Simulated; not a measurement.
Basis sets compared for nido-2,3-C2B4H8 (SiH3 for H, site b on B) (C2H10B4Si). Charge 0, multiplicity 1. Geometry PBE-D4/def2-SVP. The program on 4 threads of Arm Neoverse V1 on a shared host; times are rough, and most runs start from earlier orbitals.

```xyz
17

B     0.006    0.740   -1.330
B    -1.154   -0.391    0.908
B     0.328   -0.535   -0.103
B    -0.207    1.042    0.418
C    -1.330    1.350   -0.892
C    -1.931    0.764    0.267
Si    2.045   -1.513    0.298
H    -1.659    2.348   -1.223
H     0.815    1.179   -2.111
H    -1.312   -0.899    1.991
H     2.209   -2.727   -0.582
H     2.066   -1.980    1.730
H     3.234   -0.619    0.071
H     0.339    1.859    1.114
H    -2.713    1.320    0.809
H     0.014   -0.594   -1.424
H    -0.751   -1.345    0.057
```

Another isomer (singlet) lies 0.06 eV lower at PBE0-D4/def2-TZVP; other spin states weren't run for this one.

Binding counts from free atoms (B doublet, C triplet, Si triplet, H doublet) in the same basis, without a counterpoise term.

```tsv
level	functions	energy (Eh)	HOMO (eV)	LUMO (eV)	binding per atom (eV)	wall time
PBE-D4/def2-SVP	152	-470.4818	-6.66	-1.52	4.07	1.8 s
PBE0-D4/def2-SVP	152	-470.5595	-7.72	-0.60	4.04	2.3 s
```

Problem. Estimate the rows for PBE-D4/def2-TZVP (with forces), PBE0-D4/def2-TZVP.

Solution. 
| level | functions | energy (Eh) | HOMO (eV) | LUMO (eV) | binding per atom (eV) | wall time |
| --- | --- | --- | --- | --- | --- | --- |
| PBE-D4/def2-TZVP (with forces) | 283 | -470.7686 | -6.69 | -1.60 | 4.03 | 4.9 s |
| PBE0-D4/def2-TZVP | 283 | -470.8405 | -7.71 | -0.66 | 4.00 | 6.5 s |
